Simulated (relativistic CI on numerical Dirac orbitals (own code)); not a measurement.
# No⁺: what numerical and physical settings do to a radial Dirac CI calculation

Reference input:

```
atom No  Z=102  charge=1  electrons=101
nucleus A=259  rms_radius_fm=5.8989
hamiltonian dirac-coulomb  breit=on  qed=on  c_scale=1
orbitals kli  potential=per-configuration
slater_scale 1
correlation none
mixing on
grid step=0.0125 r_max=161.8
scf mixing=0.4 start=green max_iterations=150 tolerance=2e-08 node_fill=0.05
configurations
  [Rn] 5f14 7s
  [Rn] 5f14 7p
  [Rn] 5f14 6d
end
```

Computed lowest total energy -36645.64641 Ha, first excitation 27245.2 cm⁻¹, 43 SCF steps. Runs with settings changed; * marks those that are bad on purpose (the QED terms keep the true α when c is scaled):

```csv
Changed,Outcome,Lowest level,ΔE (Ha),First excitation (cm⁻¹),SCF steps,Message
grid step 0.006,converged,7s ²S1/2,-0.000304,27245.2,42,
"Slater scale 1.2, SCF tolerance 0.0001",converged,7s ²S1/2,-1.13e-05,27246.9,30,
"QED terms off, SCF mixing 0.9",converged,7s ²S1/2,-39.7,27394.5,48,
"SCF mixing 0.9, Slater scale 0.5",converged,7s ²S1/2,3.08e-09,27245.2,48,
SCF mixing 1.3 *,converged,7s ²S1/2,5.36e-09,27245.2,60,
speed of light × 0.05 *,not converged,,,,1,SCF of 1s2 2s2 2p6 3s2 3p6 3d10 4s2 4p6 4d10 4f14 5s2 5p6 5d10 5f14 6s2 6p6 7s stopped: an orbital could not be found
```

With so few configurations and no correlation, terms lie too far apart (by 10 to 50 % near neutrality), their order can be wrong, and levels of other configurations are missing.
